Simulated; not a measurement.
Md77+, 24 electrons, occupied as [Ar] 3d6. Method: non-relativistic Kohn-Sham, TPSS, spin-polarised, spherical densities, point nucleus; open shells are filled with parallel spins first (spin-orbit coupling, left out, can overturn this in heavy ions); meta-GGA in the generalised Kohn-Sham scheme; relativity is left out, which matters for an element this heavy; computed with a radial shooting solver on a logarithmic mesh with Libxc functionals.

Normalised radial functions P(r) = r R(r), r in bohr:

```
   r/bohr * 2p down, o 3s down, + 3d up (the largest magnitude, 4.29, reaches the edge; | marks zero, & curves that meet)
 0.001063                             & o
 0.001475                             &  o
 0.002048                             &   o
 0.002842                             +*   o
 0.003914                             + *   o
 0.005434                             +  *  o
 0.007543                             +    * o
  0.01047                             +     o *
  0.01454                             |+  o       *
  0.02018                            o| +               *
  0.02779                      o      |   +                   *
  0.03858                  o          |      +                   *
  0.05355                   o         |           +            *
  0.07434                             o                +*
   0.1032                             |        *   o     +
   0.1421                             |  *            +  o
   0.1973                             *        +   o
   0.2739                             *  +o
   0.3802                             &o
```

2p down: eigenvalue -26773 eV, 0 radial nodes, <r> = 0.0522 bohr, 90 % of the charge inside 0.0840 bohr. 3s down: eigenvalue -10839.3 eV, 2 radial nodes at r = 0.0192, 0.0740 bohr, <r> = 0.148 bohr, 90 % of the charge inside 0.214 bohr. 3d up: eigenvalue -10153.1 eV, 0 radial nodes, <r> = 0.119 bohr, 90 % of the charge inside 0.182 bohr.

The run behind this needed 0.09 s of wall time on one thread (processor not recorded).
